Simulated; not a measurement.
Results of a calculation; reference values are marked as such.
All-electron atom: the thorium ion Th12+ in [Xe] 4f14 5d10.

Code: a radial shooting solver on a logarithmic mesh with Libxc functionals. Model: Dirac Kohn-Sham, BLYP, spin-unpolarised, spherical densities, finite nucleus; Fermi nuclear charge, rms radius 5.7848 fm.

Energy parts (hartree):
| part | energy |
|---|---|
| total | -26487.3613 |
| kinetic | 32033.9979 |
| electron-nucleus | -67479.4597 |
| Hartree | 9412.9835 |
| exchange-correlation | -454.8829 |

Orbitals (lengths in bohr, moments of r in powers of bohr):
orbital  occ.  eigenvalue (hartree)  <1/r>      <r>      <r^2>
1s1/2       2             -4036.868  117.8  0.01411  0.0002787
2s1/2       2             -753.0017  29.66  0.05847   0.004120
2p1/2       2             -726.5154  29.64  0.04745   0.002849
2p3/2       4             -600.3265  22.22  0.05741   0.004016
3s1/2       2             -193.3967  10.82   0.1521    0.02664
3p1/2       2             -181.2071  10.73   0.1430    0.02396
3p3/2       4             -152.3041  8.777   0.1610    0.03012
3d3/2       4             -132.5798  8.680   0.1390    0.02267
3d5/2       6             -126.6463  8.276   0.1443    0.02431
4s1/2       2             -53.27215  4.634   0.3315     0.1242
4p1/2       2             -47.78878  4.527   0.3301     0.1242
4p3/2       4             -40.33028  3.853   0.3661     0.1523
4d3/2       4             -31.47899  3.671   0.3639     0.1527
4d5/2       6             -30.09772  3.530   0.3748     0.1617
4f5/2       6             -18.48739  3.254   0.3667     0.1579
4f7/2       8             -18.13446  3.201   0.3721     0.1625
5s1/2       2             -16.46362  2.050   0.6940     0.5379
5p1/2       2             -14.35533  1.943   0.7223     0.5851
5p3/2       4             -12.60469  1.702   0.7968     0.7108
5d3/2       4              -9.46094  1.499   0.8841     0.8822
5d5/2       6              -9.19027  1.452   0.9079     0.9295

The highest occupied level is 5d5/2 at -250.08 eV. The electron density at the nucleus is 5.216e+06 e/bohr^3. The density falls to 0.001 e/bohr^3 at r = 2.15 bohr.

Timing: the calculation behind this took 0.17 s of wall time on one thread (processor not recorded).
